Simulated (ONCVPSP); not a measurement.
## Building the ONCV potential for thorium (Th) (PBE, scalar-relativistic).

ONCVPSP 4.0.1 input, shortened (lines: element, Z, core and valence counts, functional; n l f; lmax; l rc ep ncon nbas qcut; lloc lpopt rc5 dvloc0; l nproj debl; icmod fcfact rcfact), PBE, scalar-relativistic:

```
  Th 90.00   13    4        4      upf
    1    0    2.00
    2    0    2.00
    2    1    6.00
    3    0    2.00
    3    1    6.00
    3    2   10.00
    4    0    2.00
    4    1    6.00
    4    2   10.00
    4    3   14.00
    5    0    2.00
    5    1    6.00
    5    2   10.00
    6    0    2.00
    6    1    6.00
    6    2    2.00
    7    0    2.00
    3
    0    2.55    0.00    4    8    3.80
    1    2.35    0.00    4    8    4.80
    2    4.00    0.00    3    8    3.40
    3    3.50    0.29    4    8    3.10
    4    5    2.05    0.00
    0    2    1.80
    1    2    2.20
    2    2    3.90
    3    1    2.90
    2    0.50    0.80
```

In the f channel the program set the typed energies aside and used -0.140 Ha.

- Cutoffs needed: 9.0 Ha and 12 Ha (the cutoffs (Ha) at which the residual kinetic energy of the hardest occupied pseudo-wave falls to 1 and 0.1 mHa per electron)
- Ghost test: no bound ghost flagged; GHOST(+) flagged for s at 56.5 eV, d at 68.3 eV
- Largest excitation error: -203 meV (all-electron minus pseudo) for 6s2 6p6 6d1 7s0, out of 4 test configurations
- rms error of d²Exc/dni dnj: 4.48 mHa without and 1.42 mHa with the model core

The ONCVPSP run behind this took 5.2 s of wall time on one thread (processor not recorded).
